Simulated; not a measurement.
Cl4+, 13 electrons, occupied as [He] 2s2 2p4 3s2 3p3 (not the ground configuration). Calculated with a radial shooting solver on a logarithmic mesh with Libxc functionals: Dirac Kohn-Sham, RPBE, spin-unpolarised, spherical densities, finite nucleus; open shells fill j = l - 1/2 first; Fermi nuclear charge, rms radius 3.3654 fm.

Unscreened Slater integrals over Kohn-Sham orbitals (hartree). Large and small components are both included.

integral,value
"F0(3p3/2,3p3/2)",0.69524
"F2(3p3/2,3p3/2)",0.35492
"F0(3p3/2,3p1/2)",0.69639
"G2(3p3/2,3p1/2)",0.35538
"F0(3p3/2,3s1/2)",0.70912
"G1(3p3/2,3s1/2)",0.47534
"F0(3p3/2,2p3/2)",0.93384
"F2(3p3/2,2p3/2)",0.19214
"G0(3p3/2,2p3/2)",0.076481
"G2(3p3/2,2p3/2)",0.079676
"F0(3p1/2,3p1/2)",0.69754
"F0(3p1/2,3s1/2)",0.71032
"G1(3p1/2,3s1/2)",0.47603
"F0(3p1/2,2p3/2)",0.93661
"G2(3p1/2,2p3/2)",0.079638
"F0(3s1/2,3s1/2)",0.72435
"F0(3s1/2,2p3/2)",0.95491
"G1(3s1/2,2p3/2)",0.081481
"F0(2p3/2,2p3/2)",2.3946
"F2(2p3/2,2p3/2)",1.1250

The run behind this took 0.08 s on one thread (processor not recorded).
